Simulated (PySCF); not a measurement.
C4H11ClSi2.
SMILES: `C[Si@H]1C[Si@H](CCl)C1`

Torsions of this conformer, `[CH3:1][Si@H:2]1[CH2:3][Si@H:4]([CH2:5][Cl:6])[CH2:7]1`: C3–Si4–C5–Cl6 -51°.

The closed-shell ground state was solved at several levels (PySCF, density fitting, gas phase, non-relativistic). Isolated species at its PBE0-D3(BJ)/def2-SVP geometry (one conformer only).

| level | basis functions | total energy (Eh) | HOMO (eV) | LUMO (eV) | gap (eV) | dipole (D) |
| --- | --- | --- | --- | --- | --- | --- |
| wB97X-D/def2-SVPD | 243 | -1197.7784 | -9.28 | 1.74 | 11.02 | 1.82 |
| KT3/pcSseg-1 | 195 | -1208.4965 | -6.38 | -0.70 | 5.68 | 1.73 |

Problem. Estimate the row for PBE0/pcSseg-1, a basis of 195 functions; the other rows only guide the guess.

Solution. Total energy -1197.6091 Eh, HOMO -7.50 eV, LUMO 0.34 eV, gap 7.84 eV, dipole 1.84 D.

Problem. Over all these levels, which gives the widest orbital gap and which the narrowest?

Solution. wB97X-D/def2-SVPD (range-separated hybrid) has the widest, 11.02 eV, and KT3/pcSseg-1 (GGA) the narrowest, 5.68 eV. Functional and basis both differ between the two, so the spread mixes both effects.

Problem. How far do the dipole and the HOMO energy spread over the levels?

Solution. The dipole runs from 1.73 to 1.84 D (mean 1.80 D) and the HOMO from -9.28 to -6.38 eV.

wB97X-D is run here without its empirical dispersion term; that term would change no orbital, density or response property at a fixed geometry.

Wall time of the runs with 18 atoms in the input: PBE0/pcSseg-1 NMR shielding, 31 s; KT3/pcSseg-1 NMR shielding, 33 s; TDDFT wB97X-D/def2-SVPD, 4.5 min. They ran on one thread of Arm Neoverse V2. Each time covers all that its run computed. The hosts were shared with other jobs, which can slow a run.
